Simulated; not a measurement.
The numbers below are computed, except where a source is named.
Q: Coulomb parameter of the 6d shell of the bohrium ion Bh2+ in the model configuration [Rn] 5f14 6d4 7s1, as a second difference U = [E(n + 1) + E(n - 1) - 2 E(n)] / (1)^2 with all orbitals relaxed. "Bare": the charge of the atom changes with n. "Screened": the 7s shell takes up the change at fixed total charge, which measures U(6d,6d) + U(7s,7s) - 2 U(6d,7s). Level of theory: scalar-relativistic Kohn-Sham, r2SCAN, spin-unpolarised, spherical densities, finite nucleus; meta-GGA in the generalised Kohn-Sham scheme; Fermi nuclear charge, rms radius 5.97 fm (estimated from 0.836 A^(1/3) + 0.57 fm) (a radial shooting solver on a logarithmic mesh with Libxc functionals). Estimate both.

A: U(bare) = 10.155 eV, U(screened by 7s) = 0.217 eV, against the Slater integral F0(6d,6d) = 12.556 eV with frozen orbitals.

Cost: 5 timed runs behind this needed 0.17 to 0.2 s of wall time each (median 0.18 s), on one thread (processor not recorded).
